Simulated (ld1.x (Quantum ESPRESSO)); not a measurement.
americium (Am) TM: all-electron and pseudo phase curves

ld1.x (Quantum ESPRESSO) 7.5 input, shortened:

```
&input
   title='Am', zed=95., rel=1, dft='PBESOL', iswitch=3,
   config='[Rn] 5f6.5 6d0.5 7s2 7p0'
 /
 &inputp
   pseudotype=2, tm=.true., lloc=0,
   nlcc=.false.
 /
4
6P  2  1   6.00   0.00  2.20  2.20  0.0
6D  3  2   0.50   0.00  2.75  2.75  0.0
5F  4  3   6.50   0.00  1.15  1.15  0.0
6S  1  0   2.00   0.00  2.05  2.05  0.0
 &test
   configts(1)='5f6.5 6s2 6p6 6d0.5 7s2 7p0'
 /
```

Occupied shells without a wave of their own: 7s. They enter only through the test configuration that unscreens the potential.

The phase is arctan(r·u′/u) with u = r·R(r), unwrapped; energies in Ry, scanned from -6 to 5 Ry. A pole is an energy at which the radial function vanishes at the test radius. The pseudo phase is shifted by a multiple of π to meet the all-electron one at the reference energy, and phase errors are pseudo minus all-electron; the curves can meet again beyond the range given. Levels narrower than the energy grid can be missing from the lists of poles.

```tsv
channel	radius (bohr)	reference energy (Ry)	poles, all-electron	poles, pseudo	unbroken range about the reference energy with phases within 0.05 rad	phase error 1 Ry above the reference energy (rad)
s	3.01	-3.86	-3.82, 2.27	-4.93, 0.16	not even at the reference energy	-0.097
p	3.01	-1.78	-1.58, 4.12	-2.69, 2.30	not even at the reference energy	-0.287
d	3.01	-0.12	0.88	-0.24, 4.79	not even at the reference energy	-0.224
f	3.01	-0.31	-0.23, 3.90	-1.35, 2.66	not even at the reference energy	-1.528
```

An occupied level of the Bessel-basis test differs from the generator's by 1.15 Ry, so cutoffs and ghosts were not judged. The potential misses its own reference levels by up to 15.1 eV, so it is not fit for use.

Phases in the f channel:

```tsv
E (Ry)	all-electron	pseudo
-6.00	1.441	1.430
-5.74	1.438	1.426
-5.48	1.435	1.423
-5.22	1.432	1.418
-4.96	1.429	1.414
-4.70	1.425	1.409
-4.44	1.422	1.404
-4.18	1.418	1.398
-3.92	1.413	1.391
-3.66	1.408	1.384
-3.40	1.403	1.376
-3.14	1.397	1.366
-2.88	1.391	1.354
-2.62	1.383	1.339
-2.36	1.375	1.320
-2.10	1.365	1.292
-1.84	1.353	1.240
-1.58	1.338	1.015
-1.32	1.320	-1.636
-1.06	1.293	-1.801
-0.80	1.248	-1.870
-0.54	1.114	-1.938
-0.28	-1.420	-2.028
-0.02	-1.772	-2.169
0.24	-1.855	-2.432
0.50	-1.925	-2.970
0.76	-2.010	-3.702
1.02	-2.138	-4.155
1.28	-2.363	-4.376
1.54	-2.810	-4.498
1.80	-3.512	-4.575
2.06	-4.041	-4.629
2.32	-4.307	-4.670
2.58	-4.451	-4.703
2.84	-4.539	-4.733
3.10	-4.599	-4.759
3.36	-4.644	-4.786
3.62	-4.680	-4.813
3.88	-4.710	-4.842
4.14	-4.737	-4.877
4.40	-4.763	-4.920
4.66	-4.789	-4.977
4.92	-4.816	-5.063
```

Run time: the run behind this took 11 s of wall time on one thread (processor not recorded).
